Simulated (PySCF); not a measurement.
Static polarisabilities and like-pair C6 coefficients by linear response at CAM-B3LYP/def2-SVPD (PySCF, frozen core in the response, non-relativistic, gas phase), PBE0-D3(BJ)/def2-SVP geometries, one conformer each; atomic units unless stated.

```tsv
label	species	α	C6
P	`c1ncc([nH]1)C`	59.5	1476
Q	`C#[C][AlH2-][N+](C)(C)C`	95.9	3524
R	`Cn1cccn1`	59.7	1488
S	`Cn1ccnc1`	59.2	1471
T	`Cc1ncc[nH]1`	59.7	1481
```

Problem. Estimate the unlike-pair coefficients by the rule C6(AB) = 2·C6(AA)·C6(BB) / [C6(AA)·αB/αA + C6(BB)·αA/αB], and compare with the geometric mean, for PQ, PS, PT, QR, QS, QT, RT and ST.

Solution. 
```tsv
pair	combination rule	geometric mean	ratio
PQ	2279	2281	0.999
PS	1474	1474	1.000
PT	1479	1479	1.000
QR	2288	2290	0.999
QS	2275	2277	0.999
QT	2283	2285	0.999
RT	1485	1485	1.000
ST	1476	1476	1.000
```

The rule is exact for one-pole polarisabilities and never exceeds the geometric mean; the two meet where both partners have the same effective excitation energy. These unlike-pair values are estimates, not computed integrals.

Cost: 5 timed runs behind this (TDDFT CAM-B3LYP/def2-SVPD; inputs of 12 to 19 atoms) took 17 to 78 s of wall time each (median 30 s), on one thread of Arm Neoverse V1 or Arm Neoverse V2 (where recorded). Some hosts were shared with other jobs, which can slow a run.
